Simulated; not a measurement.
Program: an electronic-structure code.

The input (input.yaml):

```yaml
crystal:
  periodic: [false, false, false]
  atoms:
    - { symbol: C, position_ang: [-1.779412, -0.173386, 0.586394] }
    - { symbol: Si, position_ang: [0.061304, -0.191618, 0.952813] }
    - { symbol: Br, position_ang: [0.575942, -1.987452, 2.231819] }
    - { symbol: C, position_ang: [1.074645, -0.268086, -0.652191] }
    - { symbol: "N", position_ang: [0.805276, 0.988968, -1.3601] }
    - { symbol: H, position_ang: [-1.969514, 0.627466, -0.157684] }
    - { symbol: H, position_ang: [-2.378882, 0.024011, 1.496532] }
    - { symbol: H, position_ang: [-2.101839, -1.142466, 0.155056] }
    - { symbol: H, position_ang: [0.470124, 1.02782, 1.736513] }
    - { symbol: H, position_ang: [2.147464, -0.517414, -0.456217] }
    - { symbol: H, position_ang: [0.665477, -1.117175, -1.241678] }
    - { symbol: H, position_ang: [1.108825, 0.938169, -2.340404] }
    - { symbol: H, position_ang: [1.340989, 1.756263, -0.935954] }
basis:
  gaussian: { orbitals: def2-SVP }
hamiltonian:
  xc: pbe
  dispersion: d4
neb:
  order_check: false
  images: 5
  f_tol: 0.03
  max_iterations: 6
  initial_path: idpp
  final_atoms:
    - { symbol: C, position_ang: [-1.70967837, -0.11008408, 0.48186402] }
    - { symbol: Si, position_ang: [0.1219477, -0.21602988, 0.91455954] }
    - { symbol: Br, position_ang: [0.43778479, -1.99104297, 2.28644176] }
    - { symbol: C, position_ang: [1.20136826, -0.33404784, -0.6495111] }
    - { symbol: "N", position_ang: [1.07783296, 0.86367596, -1.49468127] }
    - { symbol: H, position_ang: [-1.89905747, 0.7409764, -0.20519715] }
    - { symbol: H, position_ang: [-2.31951564, 0.04622125, 1.39341947] }
    - { symbol: H, position_ang: [-2.05343713, -1.04279183, -0.00892057] }
    - { symbol: H, position_ang: [0.53519779, 1.01855295, 1.67500318] }
    - { symbol: H, position_ang: [2.26528905, -0.4810405, -0.36486563] }
    - { symbol: H, position_ang: [0.92890551, -1.23529723, -1.24024013] }
    - { symbol: H, position_ang: [0.10701885, 0.99530562, -1.80606762] }
    - { symbol: H, position_ang: [1.32674269, 1.71070215, -0.96690551] }
  optimiser: bfgs
```

Run as:

```bash
$ dft run input.yaml --threads 2 --pin off --max-ram 3072MiB --backend cpu --events-out ev --progress --plain --runs-dir out
```

Task: What happens when this is run?

Result: The input was rejected before any iteration.

```
Error: YAML parse error: error: line 42 column 14: unknown variant `bfgs`, expected one of quadratic_models, fire, lbfgs
  --> <input>:42:14
   |
40 |     - { symbol: H, position_ang: [0.10701885, 0.99530562, -1.80606762] }
41 |     - { symbol: H, position_ang: [1.32674269, 1.71070215, -0.96690551] }
42 |   optimiser: bfgs
   |              ^ unknown variant `bfgs`, expected one of quadratic_models, fire, lbfgs
```

The PBE-D4/def2-SVP path search behind this (13 atoms in its input) lasted 0.02 s of wall time on 2 threads of Arm Neoverse V2. The host was shared with other jobs. The program was a development build.
